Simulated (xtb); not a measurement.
Here is a job for xtb.
```
$ xtb mol.xyz --gfn 1 --chrg -1 --etemp 5000 --json

# file mol.xyz
8

S     -0.00082766     0.05267305     1.18469317
C     -0.01458724     1.38257716    -0.00751956
C      0.01279089    -1.21209334    -0.00380212
C     -0.00751256     0.73867156    -1.22850840
C      0.00746439    -0.68017748    -1.25133482
H      0.02360557    -2.24376413     0.30791021
H     -0.01333077     1.31026799    -2.15798828
H      0.01403491    -1.28314000    -2.15802336
```

### Question
What does this run give for the Mulliken partial charges in atom order, total energy (a free energy at this electronic temperature)?

### Answer

The Mulliken partial charges in atom order are S1 -0.15, C2 -0.41, C3 -0.08, C4 -0.07, C5 -0.11, H6 -0.05, H7 -0.07, H8 -0.05 and the total energy (a free energy at this electronic temperature) is -13.884226 Ha.
